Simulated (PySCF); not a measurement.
Isomers of C7H17OP.

All values: PBE0/pcSseg-1 (PySCF) at GFN2-xTB geometries, gas phase, one conformer each.

Question: Rank by dipole moment, lowest first.
A. `[CH3:1][CH:2]([CH3:3])[P:4]([CH3:5])(=[O:6])[CH:7]([CH3:8])[CH3:9]` with C1–C2–P4–C5 56°, C2–P4–C7–C8 -62°
B. `[CH3:1][CH2:2][CH2:3][CH2:4][P:5]([CH2:6][CH3:7])[CH2:8][OH:9]` with C1–C2–C3–C4 180°, C2–C3–C4–P5 -175°, C3–C4–P5–C6 -176°, C4–P5–C6–C7 -81°, C4–P5–C8–O9 -167°
C. `[CH3:1][O:2][CH2:3][P:4]([CH3:5])[CH2:6][CH:7]([CH3:8])[CH3:9]` with C1–O2–C3–P4 179°, O2–C3–P4–C5 52°, C3–P4–C6–C7 -77°, P4–C6–C7–C8 174°
D. `[CH3:1][CH2:2][C:3]([CH3:4])([CH3:5])[P:6]([CH3:7])[CH2:8][OH:9]` with C1–C2–C3–C4 179°, C2–C3–P6–C7 59°, C3–P6–C8–O9 65°, P6–C8–O9–H 56°
E. `[CH3:1][CH2:2][CH2:3][P@@H:4](=[O:5])[C@H:6]([CH3:7])[CH2:8][CH3:9]` with C1–C2–C3–P4 62°, C2–C3–P4–O5 45°, C3–P4–C6–C7 -56°, P4–C6–C8–C9 -61°

Answer: D (1.08 D), B (1.33 D), C (1.66 D), E (3.53 D), A (3.82 D).

Question: Rank by LUMO energy, highest first.
A. `[CH3:1][O:2][CH2:3][CH2:4][P:5]([CH3:6])[CH:7]([CH3:8])[CH3:9]` with C1–O2–C3–C4 171°, O2–C3–C4–P5 -41°, C3–C4–P5–C6 99°, C4–P5–C7–C8 -159°
B. `[CH3:1][O:2][CH2:3][P:4]([CH3:5])[CH2:6][CH:7]([CH3:8])[CH3:9]` with C1–O2–C3–P4 179°, O2–C3–P4–C5 52°, C3–P4–C6–C7 -77°, P4–C6–C7–C8 174°
C. `[CH3:1][CH2:2][CH2:3][P@@:4]([CH3:5])(=[O:6])[CH:7]([CH3:8])[CH3:9]` with C1–C2–C3–P4 -173°, C2–C3–P4–C5 -77°, C3–P4–C7–C8 -176°
D. `[CH3:1][CH2:2][CH2:3][CH2:4][P:5]([CH2:6][CH3:7])[CH2:8][OH:9]` with C1–C2–C3–C4 180°, C2–C3–C4–P5 -175°, C3–C4–P5–C6 -176°, C4–P5–C6–C7 -81°, C4–P5–C8–O9 -167°

Answer: A (1.36 eV), B (1.18 eV), C (1.02 eV), D (0.78 eV).

Question: Rank by the lowest IAO charge on any atom, lowest value first.
A. `[CH3:1][CH2:2][CH2:3][CH2:4][P:5]([CH2:6][CH3:7])[CH2:8][OH:9]` with C1–C2–C3–C4 180°, C2–C3–C4–P5 -175°, C3–C4–P5–C6 -176°, C4–P5–C6–C7 -81°, C4–P5–C8–O9 -167°
B. `[CH3:1][O:2][CH2:3][P:4]([CH3:5])[CH2:6][CH:7]([CH3:8])[CH3:9]` with C1–O2–C3–P4 179°, O2–C3–P4–C5 52°, C3–P4–C6–C7 -77°, P4–C6–C7–C8 174°
C. `[CH3:1][O:2][CH2:3][CH2:4][PH:5][CH2:6][CH:7]([CH3:8])[CH3:9]` with C1–O2–C3–C4 -174°, O2–C3–C4–P5 37°, C3–C4–P5–C6 180°, C4–P5–C6–C7 -179°, P5–C6–C7–C8 178°
D. `[CH3:1][CH2:2][C:3]([CH3:4])([CH3:5])[P:6]([CH3:7])([CH3:8])=[O:9]` with C1–C2–C3–C4 -58°, C2–C3–P6–C7 159°

Answer: D (-0.939 e), B (-0.608 e), A (-0.541 e), C (-0.435 e).

All values together:

```json
{"SMILES": "CCC[P@@](C)(=O)C(C)C", "μ (D)": "3.82", "HOMO (eV)": "-7.27", "LUMO (eV)": "1.02", "lowest IAO charge (e)": "-0.942 (O)", "highest IAO charge (e)": "+1.509 (P)", "lowest Hirshfeld charge (e)": "-0.404 (O)", "highest Hirshfeld charge (e)": "+0.438 (P)"}
{"SMILES": "COCCP(C)C(C)C", "μ (D)": "1.54", "HOMO (eV)": "-6.15", "LUMO (eV)": "1.36", "lowest IAO charge (e)": "-0.607 (C)", "highest IAO charge (e)": "+0.482 (P)", "lowest Hirshfeld charge (e)": "-0.171 (C)", "highest Hirshfeld charge (e)": "+0.148 (P)"}
{"SMILES": "COCP(C)CC(C)C", "μ (D)": "1.66", "HOMO (eV)": "-6.46", "LUMO (eV)": "1.18", "lowest IAO charge (e)": "-0.608 (C)", "highest IAO charge (e)": "+0.472 (P)", "lowest Hirshfeld charge (e)": "-0.171 (C)", "highest Hirshfeld charge (e)": "+0.150 (P)"}
{"SMILES": "CC[C@@H](C)[P@@H](=O)C(C)C", "μ (D)": "3.72", "HOMO (eV)": "-7.40", "LUMO (eV)": "1.02", "lowest IAO charge (e)": "-0.933 (O)", "highest IAO charge (e)": "+1.383 (P)", "lowest Hirshfeld charge (e)": "-0.392 (O)", "highest Hirshfeld charge (e)": "+0.409 (P)"}
{"SMILES": "CCC[P@H](=O)C(C)(C)C", "μ (D)": "3.65", "HOMO (eV)": "-7.42", "LUMO (eV)": "1.06", "lowest IAO charge (e)": "-0.933 (O)", "highest IAO charge (e)": "+1.383 (P)", "lowest Hirshfeld charge (e)": "-0.391 (O)", "highest Hirshfeld charge (e)": "+0.410 (P)"}
{"SMILES": "CCC(C)(C)P(C)(C)=O", "μ (D)": "3.81", "HOMO (eV)": "-7.20", "LUMO (eV)": "0.99", "lowest IAO charge (e)": "-0.939 (O)", "highest IAO charge (e)": "+1.500 (P)", "lowest Hirshfeld charge (e)": "-0.397 (O)", "highest Hirshfeld charge (e)": "+0.442 (P)"}
{"SMILES": "CC[P@](C)(=O)C(C)(C)C", "μ (D)": "3.75", "HOMO (eV)": "-7.27", "LUMO (eV)": "1.01", "lowest IAO charge (e)": "-0.943 (O)", "highest IAO charge (e)": "+1.493 (P)", "lowest Hirshfeld charge (e)": "-0.398 (O)", "highest Hirshfeld charge (e)": "+0.439 (P)"}
{"SMILES": "CC(C)P(C)(=O)C(C)C", "μ (D)": "3.82", "HOMO (eV)": "-7.25", "LUMO (eV)": "0.98", "lowest IAO charge (e)": "-0.944 (O)", "highest IAO charge (e)": "+1.494 (P)", "lowest Hirshfeld charge (e)": "-0.400 (O)", "highest Hirshfeld charge (e)": "+0.437 (P)"}
{"SMILES": "CCC[P@@H](=O)[C@H](C)CC", "μ (D)": "3.53", "HOMO (eV)": "-7.50", "LUMO (eV)": "1.03", "lowest IAO charge (e)": "-0.934 (O)", "highest IAO charge (e)": "+1.386 (P)", "lowest Hirshfeld charge (e)": "-0.391 (O)", "highest Hirshfeld charge (e)": "+0.410 (P)"}
{"SMILES": "COCCPCC(C)C", "μ (D)": "1.68", "HOMO (eV)": "-6.45", "LUMO (eV)": "1.07", "lowest IAO charge (e)": "-0.435 (C)", "highest IAO charge (e)": "+0.334 (P)", "lowest Hirshfeld charge (e)": "-0.121 (C)", "highest Hirshfeld charge (e)": "+0.097 (P)"}
{"SMILES": "CCCCP(CC)CO", "μ (D)": "1.33", "HOMO (eV)": "-6.60", "LUMO (eV)": "0.78", "lowest IAO charge (e)": "-0.541 (O)", "highest IAO charge (e)": "+0.434 (P)", "lowest Hirshfeld charge (e)": "-0.227 (O)", "highest Hirshfeld charge (e)": "+0.161 (H)"}
{"SMILES": "CCC(C)(C)P(C)CO", "μ (D)": "1.08", "HOMO (eV)": "-6.41", "LUMO (eV)": "0.71", "lowest IAO charge (e)": "-0.608 (C)", "highest IAO charge (e)": "+0.418 (P)", "lowest Hirshfeld charge (e)": "-0.217 (O)", "highest Hirshfeld charge (e)": "+0.162 (H)"}
```

Conformers: `[CH3:1][CH2:2][CH2:3][P@@:4]([CH3:5])(=[O:6])[CH:7]([CH3:8])[CH3:9]` with C1–C2–C3–P4 -173°, C2–C3–P4–C5 -77°, C3–P4–C7–C8 -176°; `[CH3:1][O:2][CH2:3][CH2:4][P:5]([CH3:6])[CH:7]([CH3:8])[CH3:9]` with C1–O2–C3–C4 171°, O2–C3–C4–P5 -41°, C3–C4–P5–C6 99°, C4–P5–C7–C8 -159°; `[CH3:1][O:2][CH2:3][P:4]([CH3:5])[CH2:6][CH:7]([CH3:8])[CH3:9]` with C1–O2–C3–P4 179°, O2–C3–P4–C5 52°, C3–P4–C6–C7 -77°, P4–C6–C7–C8 174°; `[CH3:1][CH2:2][C@@H:3]([CH3:4])[P@@H:5](=[O:6])[CH:7]([CH3:8])[CH3:9]` with C1–C2–C3–C4 -63°, C2–C3–P5–O6 43°, C3–P5–C7–C8 170°; `[CH3:1][CH2:2][CH2:3][P@H:4](=[O:5])[C:6]([CH3:7])([CH3:8])[CH3:9]` with C1–C2–C3–P4 -64°, C2–C3–P4–O5 -42°; `[CH3:1][CH2:2][C:3]([CH3:4])([CH3:5])[P:6]([CH3:7])([CH3:8])=[O:9]` with C1–C2–C3–C4 -58°, C2–C3–P6–C7 159°; `[CH3:1][CH2:2][P@:3]([CH3:4])(=[O:5])[C:6]([CH3:7])([CH3:8])[CH3:9]` with C1–C2–P3–C4 72°; `[CH3:1][CH:2]([CH3:3])[P:4]([CH3:5])(=[O:6])[CH:7]([CH3:8])[CH3:9]` with C1–C2–P4–C5 56°, C2–P4–C7–C8 -62°; `[CH3:1][CH2:2][CH2:3][P@@H:4](=[O:5])[C@H:6]([CH3:7])[CH2:8][CH3:9]` with C1–C2–C3–P4 62°, C2–C3–P4–O5 45°, C3–P4–C6–C7 -56°, P4–C6–C8–C9 -61°; `[CH3:1][O:2][CH2:3][CH2:4][PH:5][CH2:6][CH:7]([CH3:8])[CH3:9]` with C1–O2–C3–C4 -174°, O2–C3–C4–P5 37°, C3–C4–P5–C6 180°, C4–P5–C6–C7 -179°, P5–C6–C7–C8 178°; `[CH3:1][CH2:2][CH2:3][CH2:4][P:5]([CH2:6][CH3:7])[CH2:8][OH:9]` with C1–C2–C3–C4 180°, C2–C3–C4–P5 -175°, C3–C4–P5–C6 -176°, C4–P5–C6–C7 -81°, C4–P5–C8–O9 -167°; `[CH3:1][CH2:2][C:3]([CH3:4])([CH3:5])[P:6]([CH3:7])[CH2:8][OH:9]` with C1–C2–C3–C4 179°, C2–C3–P6–C7 59°, C3–P6–C8–O9 65°, P6–C8–O9–H 56°.

Time and hardware: 12 timed runs behind this (PBE0/pcSseg-1 NMR shielding; inputs of 26 atoms) took 50 s to 3.7 min of wall time each (median 78 s), on one thread of various Arm Neoverse and Intel Xeon processors (where recorded). Some hosts were shared with other jobs.
